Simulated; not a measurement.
Reaction (formal exchange of groups at a B–N bond): `C=C([SiH3])BN` + CH₄ → `C=C([SiH3])BC` + NH₃

Gas-phase electronic energies from the program, PBE0-D4/def2-TZVP geometries. CCSD(T)/CBS is the MP2 limit (def2-TZVPP, def2-QZVPP) plus CCSD(T) − MP2 in def2-TZVPP, frozen cores. This one scheme is used for every species. DFT in def2-TZVPP. B3LYP here is the variant with VWN-RPA as its local correlation; programs differ in this. Each species was taken in one conformer, which may not be the lowest.

```tsv
level	ΔE (kJ/mol)	difference from CCSD(T)/CBS
PBE-D4	138.9	3.6
r2SCAN-D4	140.2	4.9
PBE0-D4	137.0	1.7
B3LYP-D4	140.8	5.5
ωB97X-V	136.2	0.9
ωB97M-V	137.6	2.3
B2PLYP	140.9	5.6
PBE	139.7	4.4
r2SCAN	140.5	5.2
PBE0	137.7	2.4
B3LYP	142.0	6.7
HF/def2-TZVPP	135.9	0.6
MP2/def2-TZVPP	138.1	2.8
SCS-MP2/def2-TZVPP	137.9	2.6
CCSD/def2-TZVPP	136.4	1.1
CCSD(T)/def2-TZVPP	137.4	2.1
HF/def2-QZVPP	135.5	0.2
MP2/def2-QZVPP	136.8	1.5
SCS-MP2/def2-QZVPP	136.7	1.4
HF/CBS(def2)	135.5	0.2
MP2/CBS(def2)	136.0	0.7
CCSD/CBS(def2)	134.3	-1.0
CCSD(T)/CBS	135.3	0
```

Largest T1 diagnostic among the species: 0.013.

CCSD(T)/CBS has its own doubt, a few kJ/mol and more with outer-core shells, so smaller differences from it don't rank the levels.

Wall-clock times of runs on species here (4 to 14 atoms): B97M-V/def2-TZVPP single point (3 runs), 1 to 10 s each; CCSD(T)/def2-TZVPP single point (4 runs), 0.55 s to 6 min each. They ran on 2 to 4 threads of various AMD EPYC and Arm Neoverse processors (where recorded). Some hosts were shared, so the times are rough. The program was a development build.
